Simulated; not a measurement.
Reaction (formal loss of a carbene): `CC(F)S[SiH3]` → `CS[SiH3]` + `[CH]F`

Isolated molecules relaxed with PBE0-D4/def2-TZVP; ΔE leaves out vibrations. CCSD(T)/CBS adds triple-zeta CCSD(T) − MP2 to the extrapolated MP2 energy (def2 sets, frozen cores). This one scheme is used for every species. Functionals use def2-TZVPP. B3LYP here is the variant with VWN-RPA as its local correlation; programs differ in this. Each species was taken in one conformer, which may not be the lowest.

`CC(F)S[SiH3]`:

```xyz
12

C    -0.195    0.144    1.613
C    -0.481   -0.942    0.612
F     0.681   -1.645    0.363
S    -1.219   -0.356   -0.948
Si    0.437    0.625   -1.877
H     0.519    0.865    1.214
H     0.223   -0.298    2.521
H    -1.116    0.669    1.866
H    -1.213   -1.656    1.001
H     1.513   -0.325   -2.247
H     1.008    1.697   -1.021
H    -0.159    1.222   -3.097
```

`CS[SiH3]`:

Cartesian coordinates in Å:
```
C -0.639 1.234 0.626
S -1.277 -0.224 -0.250
Si 0.560 -1.222 -0.627
H -0.123 0.946 1.542
H -1.501 1.848 0.885
H 0.029 1.814 -0.011
H 0.218 -2.469 -1.354
H 1.265 -1.546 0.643
H 1.468 -0.380 -1.453
```

`[CH]F`:

Cartesian coordinates in Å:
```
C -0.493 0.125 -0.032
F 0.376 -0.348 -0.877
H 0.117 0.223 0.910
```

| level | ΔE (kJ/mol) | difference from CCSD(T)/CBS |
| --- | --- | --- |
| PBE-D4 | 400.1 | 16.9 |
| r2SCAN-D4 | 406.2 | 23.0 |
| PBE0-D4 | 406.5 | 23.3 |
| B3LYP-D4 | 381.7 | -1.5 |
| ωB97X-V | 388.7 | 5.5 |
| ωB97M-V | 381.7 | -1.5 |
| B2PLYP | 378.9 | -4.3 |
| PBE0 | 398.9 | 15.7 |
| B3LYP | 367.8 | -15.4 |
| CCSD/def2-TZVPP | 372.1 | -11.1 |
| CCSD(T)/def2-TZVPP | 376.7 | -6.5 |
| HF/def2-QZVPP | 328.4 | -54.8 |
| SCS-MP2/def2-QZVPP | 387.6 | 4.4 |
| HF/CBS(def2) | 328.3 | -54.9 |
| MP2/CBS(def2) | 411.2 | 28.0 |
| CCSD/CBS(def2) | 378.7 | -4.5 |
| CCSD(T)/CBS | 383.2 | 0 |

Largest T1 diagnostic among the species: 0.018.

The D4 term adds +13.9 kJ/mol with B3LYP and +7.6 kJ/mol with PBE0; it sums over pairs of atoms, weighted by their polarisabilities, and B3LYP, whose exchange is more repulsive, gets the larger term. In def2-TZVPP, CCSD(T) changes the Hartree–Fock value by +47.4 kJ/mol (the triples alone add +4.6 kJ/mol) and MP2 changes it by +75.4 kJ/mol.

CCSD(T)/CBS has its own doubt, a few kJ/mol and more with outer-core shells, so smaller differences from it don't rank the levels.

Wall times of runs on species here (3 to 12 atoms): PBE-D4/def2-TZVPP single point (3 runs), 0.75 to 3.5 s each; B3LYP-D4/def2-TZVPP single point (3 runs), 0.76 to 7 s each; B97M-V/def2-TZVPP single point (2 runs), 1.6 to 4.4 s each; PBE0-D4/def2-TZVP relaxation (3 runs), 6 to 74 s each; CCSD(T)/def2-TZVPP single point (3 runs), 1.8 s to 4.6 min each; PBE0-D4/def2-TZVP vibrational analysis (2 runs), 5.5 to 39 s each. They ran on 2 to 4 threads of Arm Neoverse V1 or Arm Neoverse V2 (where recorded). Some hosts were shared with other jobs. The program was a development build.
